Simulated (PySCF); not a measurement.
Spinor energies of Sg(87+) (seaborgium, charge +87)

Start: [Ar] 3d1; 3d5/2 filled at m_j = +5/2. Calculated with PySCF 2.14 in an uncontracted even-tempered set (14 s from 39 bohr⁻², ratio 2.8; 13 p from 51 bohr⁻², ratio 2.8; 8 d from 51 bohr⁻², ratio 2.8; 3 f from 150 bohr⁻², ratio 3): generalised Hartree-Fock with the X2C-1e Hamiltonian and a Gaussian nucleus; one run each with spin-orbit coupling (SO) screened by Boettger's factors, then bare. This is a chosen level, not necessarily the ground level.

| spinor shell | electrons | ε, screened SO (eV) | ε, bare SO (eV) | weight of nominal j (bare SO) | rms radius, bare SO (bohr) |
| --- | --- | --- | --- | --- | --- |
| 1s1/2 | 2 | -174084.8 | -174076.1 | 1.000 | 0.0120 |
| 2s1/2 | 2 | -41102.5 | -41100.2 | 1.000 | 0.0488 |
| 2p1/2 | 2 | -40143.3 | -40323.2 | 1.000 | 0.0399 |
| 2p3/2 | 4 | -32092.9 | -32060.0 | 1.000 | 0.0515 |
| 3s1/2 | 2 | -15958.5 | -15957.8 | 1.000 | 0.122 |
| 3p1/2 | 2 | -15564.1 | -15610.3 | 1.000 | 0.114 |
| 3p3/2 | 4 | -13407.2 | -13398.0 | 1.000 | 0.134 |
| 3d5/2 | 1 | -12593.6 | -12577.5 | 1.000 | 0.117 |

| quantity | screened SO | bare SO |
| --- | --- | --- |
| E (hartree) | -30583.94466 | -30594.21594 |
| M_J | 5/2 | 5/2 |
| ⟨J²⟩ | 8.750 | 8.750 |
| ⟨L²⟩ | 6.326 | 6.341 |
| ⟨S²⟩ | 1.076 | 1.091 |

Each row is a mean over spinors that exchange with the open shell spreads, by up to 41.207 eV (3p3/2).

Breit and QED terms are absent; they matter most for the inner s and p1/2 levels.

Densities and radii are taken from the X2C orbitals without a picture-change correction, which distorts them close to the nucleus.
